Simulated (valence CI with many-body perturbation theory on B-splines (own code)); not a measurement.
# Energy levels of Mt103+

Computed by relativistic CI+MBPT: four valence electrons over a frozen Dirac-Fock core [He], a basis of 9 s, 9 p, 8 d, 6 f, 3 g, 1 h functions for each j, with the one-electron correlation potential Σ1, the two-electron term Σ2, the three-electron term Σ3, Breit, model QED; selected CI, second order for the rest, scaled by the run's own slope (own B-spline code, finite nucleus).

No measured spectrum was set against this ion. As an estimate, large intervals hold to a few tenths of a per cent, small ones and those within an open d or f shell to about a per cent.

Levels 1 to 39 of 39, with energies above the lowest level, (2s^2 2p1/2^2) J=0. "Leading %" is the weight of the configuration and term that name the level; weights of strongly mixed levels are sums over their largest components and can fall short, so below about 35 % the name and the second component can differ from the true leading terms, or belong to a minority configuration. In the jj column 3d3/2^4 stands for four electrons in 3d with j = 3/2. Lifetimes count E1, E2, E3, M1 and M2 decay at the calculated energies, and are blank where another channel may lead or the interval is too uncertain; long ones can be off by a factor of two.

| No. | Configuration | Term | J | E (eV) | Leading % | Lifetime | g | Second component | Leading jj |
| --- | --- | --- | --- | --- | --- | --- | --- | --- | --- |
| 1 | 2s2 2p2 | 3P | 0 | 0 | 67 |  |  | 33 % 2s2 2p2 1S | 2s^2 2p1/2^2 (100 %) |
| 2 | 2s2 2p2 | 3P | 1 | 9634 | 100 | 216 fs | 1.431 |  | 2s^2 2p1/2 2p3/2 (100 %) |
| 3 | 2s2 2p2 | 1D | 2 | 9645 | 66 | 6.80 ps | 1.074 | 34 % 2s2 2p2 3P | 2s^2 2p1/2 2p3/2 (100 %) |
| 4 | 2s 2p3 | 3P° | 2 | 10186 | 50 | 9.63 ps | 1.415 | 23 % 2s 2p3 5S° | 2s 2p1/2^2 2p3/2 (100 %) |
| 5 | 2s 2p3 | 1P° | 1 | 10345 | 33 | 1.12 fs | 1.091 | 28 % 2s 2p3 3D° | 2s 2p1/2^2 2p3/2 (100 %) |
| 6 | 2s2 2p2 | 3P | 2 | 19392 | 66 | 65.2 fs | 1.250 | 33 % 2s2 2p2 1D | 2s^2 2p3/2^2 (99 %) |
| 7 | 2s2 2p2 | 1S | 0 | 19507 | 66 | 63.3 fs |  | 33 % 2s2 2p2 3P | 2s^2 2p3/2^2 (99 %) |
| 8 | 2s 2p3 | 5S° | 2 | 19800 | 51 | 4.44 fs | 1.505 | 45 % 2s 2p3 3D° | 2s 2p1/2 2p3/2^2 (100 %) |
| 9 | 2s 2p3 | 3D° | 3 | 19838 | 100 | 4.71 fs | 1.236 |  | 2s 2p1/2 2p3/2^2 (100 %) |
| 10 | 2s 2p3 | 3P° | 0 | 19988 | 100 | 1.47 fs |  |  | 2s 2p1/2 2p3/2^2 (100 %) |
| 11 | 2s 2p3 | 1D° | 2 | 20021 | 74 | 749 as | 0.990 | 22 % 2s 2p3 3D° | 2s 2p1/2 2p3/2^2 (100 %) |
| 12 | 2s 2p3 | 3S° | 1 | 20024 | 53 | 752 as | 1.271 | 43 % 2s 2p3 3D° | 2s 2p1/2 2p3/2^2 (100 %) |
| 13 | 2s 2p3 | 3P° | 1 | 20029 | 64 | 1.37 fs | 1.209 | 32 % 2s 2p3 1P° | 2s 2p1/2 2p3/2^2 (100 %) |
| 14 | 2p4 | 3P | 2 | 20607 | 66 | 764 as | 1.254 | 33 % 2p4 1D | 2p1/2^2 2p3/2^2 (99 %) |
| 15 | 2p4 | 1S | 0 | 20723 | 66 | 738 as |  | 34 % 2p4 3P | 2p1/2^2 2p3/2^2 (99 %) |
| 16 | 2s2 2p 3s | 3P° | 0 | 28129 | 100 | 520 as |  |  | 2s^2 2p1/2 3s (100 %) |
| 17 | 2s2 2p 3s | 3P° | 1 | 28131 | 67 | 455 as | 1.242 | 33 % 2s2 2p 3s 1P° | 2s^2 2p1/2 3s (100 %) |
| 18 | 2s2 2p 3p | 3D | 1 | 28276 | 74 | 32.0 fs | 0.574 | 22 % 2s2 2p 3p 1P | 2s^2 2p1/2 3p1/2 (100 %) |
| 19 | 2s2 2p 3p | 3P | 0 | 28389 | 66 | 15.4 fs |  | 33 % 2s2 2p 3p 1S | 2s^2 2p1/2 3p1/2 (98 %) |
| 20 | 2s 2p2 3s | 5P | 1 | 28653 | 38 | 519 as | 1.921 | 33 % 2s 2p2 3s 3S | 2s 2p1/2^2 3s (100 %) |
| 21 | 2s 2p2 3s | 3P | 0 | 28737 | 66 | 545 as |  | 32 % 2s 2p2 3s 1S | 2s 2p1/2^2 3s (98 %) |
| 22 | 2s 2p2 3p | 3P° | 1 | 28820 | 33 | 296 as | 1.252 | 19 % 2s 2p2 3p 5D° | 2s 2p1/2^2 3p1/2 (100 %) |
| 23 | 2s 2p2 3p | 3P° | 0 | 28828 | 55 | 26.5 fs |  | 38 % 2s 2p2 3p 5D° | 2s 2p1/2^2 3p1/2 (100 %) |
| 24 | 2s 2p3 | 3P° | 2 | 29678 | 50 | 1.49 fs | 1.401 | 21 % 2s 2p3 5S° | 2s 2p3/2^3 (100 %) |
| 25 | 2s 2p3 | 1P° | 1 | 29836 | 34 | 625 as | 1.100 | 27 % 2s 2p3 3D° | 2s 2p3/2^3 (100 %) |
| 26 | 2p4 | 3P | 1 | 30319 | 100 | 497 as | 1.431 |  | 2p1/2 2p3/2^3 (100 %) |
| 27 | 2p4 | 1D | 2 | 30329 | 67 | 503 as | 1.071 | 33 % 2p4 3P | 2p1/2 2p3/2^3 (100 %) |
| 28 | 2s2 2p 3p | 3D | 2 | 31169 | 50 | 7.10 fs | 1.107 | 33 % 2s2 2p 3p 1D | 2s^2 2p1/2 3p3/2 (100 %) |
| 29 | 2s2 2p 3p | 3P | 1 | 31173 | 50 | 7.73 fs | 1.488 | 30 % 2s2 2p 3p 3S | 2s^2 2p1/2 3p3/2 (100 %) |
| 30 | 2s2 2p 3d | 3F° | 2 | 31274 | 75 | 732 as | 0.706 | 20 % 2s2 2p 3d 1D° | 2s^2 2p1/2 3d3/2 (100 %) |
| 31 | 2s2 2p 3d | 3D° | 1 | 31302 | 50 | 79.6 as | 0.820 | 33 % 2s2 2p 3d 1P° | 2s^2 2p1/2 3d3/2 (100 %) |
| 32 | 2s 2p2 3p | 3P° | 2 | 31694 | 38 | 5.70 fs | 1.445 | 17 % 2s 2p2 3p 5P° | 2s 2p1/2^2 3p3/2 (99 %) |
| 33 | 2s 2p2 3p | 3D° | 1 | 31711 | 28 | 656 as | 1.148 | 22 % 2s 2p2 3p 1P° | 2s 2p1/2^2 3p3/2 (100 %) |
| 34 | 2s 2p2 3d | 3D | 1 | 31803 | 49 | 763 as | 0.480 | 32 % 2s 2p2 3d 5F | 2s 2p1/2^2 3d3/2 (100 %) |
| 35 | 2s 2p2 3d | 3D | 2 | 31805 | 30 | 666 as | 1.049 | 16 % 2s 2p2 3d 3F | 2s 2p1/2^2 3d3/2 (100 %) |
| 36 | 2s2 2p 3d | 3F° | 3 | 31887 | 45 | 132 as | 1.062 | 33 % 2s2 2p 3d 1F° | 2s^2 2p1/2 3d5/2 (100 %) |
| 37 | 2s2 2p 3d | 3P° | 2 | 31887 | 48 | 131 as | 1.274 | 35 % 2s2 2p 3d 3D° | 2s^2 2p1/2 3d5/2 (99 %) |
| 38 | 2s 2p2 3d | 3D | 3 | 32399 | 40 | 132 as | 1.288 | 15 % 2s 2p2 3d 5D | 2s 2p1/2^2 3d5/2 (100 %) |
| 39 | 2s 2p2 3d | 3D | 2 | 32423 | 27 | 130 as | 1.043 | 23 % 2s 2p2 3d 3F | 2s 2p1/2^2 3d5/2 (100 %) |

The ionisation energy to 2s2 2p 2P°_1/2 of the next ion comes out as 48550 eV (NIST: 48500 ± 500 eV (theoretical)). All 39 levels together are meant to be complete up to 32554 eV.

Time and hardware: the run behind this took 17 s of wall time on one thread of Arm Neoverse V1. The host was shared, so the time is rough.
